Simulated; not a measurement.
Reactions of C4H6Si, SMILES `C#CC=C[SiH3]`.

Gas-phase electronic energies from the program, PBE0-D4/def2-TZVP geometries. CCSD(T)/CBS is the MP2 limit (def2-TZVPP, def2-QZVPP) plus CCSD(T) − MP2 in def2-TZVPP, frozen cores. This one scheme is used for every species. Double bonds are as drawn, so ΔE can hold a change between cis and trans. DFT in def2-TZVPP. def2 core potentials past Kr. For Ge, In, Mg, Se outer-core shells are correlated without core-valence functions, which leaves a few kJ/mol of doubt a bond. Scalar relativity is left out up to krypton. One conformer a species, not always the lowest. Close contacts that the SMILES don't draw, and that count in the energies: O···B 1.68 Å in `BCO`.

| reaction | PBE-D4 (eV) |
| --- | --- |
| `C#C/C=C\[SiH3]` + `COC(=O)O` → `C#COC(=O)OC` + `C=C[SiH3]` | 1.22 |
| `C#C/C=C\[SiH3]` + `[OH][GeH]` → `[SiH3][O][GeH]` + `C#CC=C` | -0.80 |
| `C#C/C=C\[SiH3]` + `[OH][MgH]` → `[MgH][O][SiH3]` + `C#CC=C` | -1.12 |
| `C#C/C=C\[SiH3]` + `BCO` → `C#CBCO` + `C=C[SiH3]` | -0.58 |
| `C#C/C=C\[SiH3]` + `[OH][In]([OH])[OH]` → `[OH][In]([OH])[O][SiH3]` + `C#CC=C` | -0.86 |
| `C#C/C=C\[SiH3]` + `[SH][GeH3]` → `[SiH3][S][GeH3]` + `C#CC=C` | -0.65 |
| `C#C/C=C\[SiH3]` + `NB[SeH]` → `[SiH3]NB[SeH]` + `C#CC=C` | -0.35 |
| `C#C/C=C\[SiH3]` + `C=C[SiH2]O` → `C=C[SiH2]O[SiH3]` + `C#CC=C` | -0.94 |
| `C#C/C=C\[SiH3]` + H–F → `F/C=C/[SiH3]` + acetylene | 0.62 |

Give the CCSD(T)/CBS values in the same order. (Best estimate.)

The calculation gave: 1.26, -0.97, -1.28, -0.70, -1.06, -0.68, -0.46, -1.11, 0.65 eV.

Largest T1 diagnostic: 0.017, for `[OH][In]([OH])[OH]`.

Wall times of runs on species here (2 to 13 atoms): PBE-D4/def2-TZVPP single point (22 runs), 0.2 to 5.5 s each; PBE0-D4/def2-TZVP vibrational analysis (20 runs), 1.2 s to 4.6 min each. They ran on 2 to 4 threads of various AMD EPYC, Arm Neoverse and Intel Xeon processors (where recorded). Some hosts were shared with other jobs. The program was a development build.
